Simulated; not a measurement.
Q: Name a neutral molecule of B, C, Cl, S, Si and H with HOMO energy (PBE0/def2-TZVPP) between -7.20 and -6.90 eV and HOMO–LUMO gap (ωB97M-V/def2-TZVPP) between 10.00 and 10.30 eV (PBE0-D4/def2-TZVP geometry).

A: `S[SiH2]BCCl` (-7.12 eV, 10.10 eV). Other molecules can fit too; these were computed, each in one conformer that needn't be the lowest.

Wall times of runs on this molecule (11 atoms): PBE0-D4/def2-TZVPP single point, 4.4 s; PBE0-D4/def2-TZVP relaxation, 45 s. They ran on 4 threads of Arm Neoverse V1. The hosts were shared with other jobs. The program was a development build.
